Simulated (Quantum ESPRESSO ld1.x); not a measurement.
Results of a calculation; reference values are marked as such.
Task: Species: Rn4+. Configuration: [Hg] 6p2 (the NIST ground configuration). Level of theory: scalar-relativistic Kohn-Sham, PBE, spin-unpolarised, spherical densities, point nucleus (ld1.x of Quantum ESPRESSO 7.5). Some entries of the table are withheld. Estimate them.

orbital  occ.  eigenvalue (eV)  <r^2> (bohr^2)  <1/r> (bohr^-1)
1s          2         -98697.3       0.0003147            109.5
2s          2         -18008.2        0.004747              (1)
2p          6         -15269.6             (2)            22.18
3s          2         -4449.75         0.03045            9.526
3p          6         -3675.73         0.03196            8.506
3d         10         -2936.08         0.02652            7.949
4s          2         -1094.31          0.1434            4.126
4p          6         -840.992          0.1654            3.680
4d         10         -563.273          0.1831            3.318
4f         14         -260.596             (3)            2.952
5s          2         -245.263          0.6600            1.793
5p          6         -171.299          0.8491            1.545
5d         10         -89.4213           1.294            1.231
6s          2              (4)             (5)           0.7451
6p          2         -44.7155           4.862              (6)

Result: 
(1) 2s <1/r> (bohr^-1): 25.75
(2) 2p <r^2> (bohr^2): 0.004119
(3) 4f <r^2> (bohr^2): 0.1961
(4) 6s eigenvalue (eV): -61.9150
(5) 6s <r^2> (bohr^2): 3.379
(6) 6p <1/r> (bohr^-1): 0.6118

Time and hardware: the run behind this needed 1.6 s on one thread (processor not recorded).
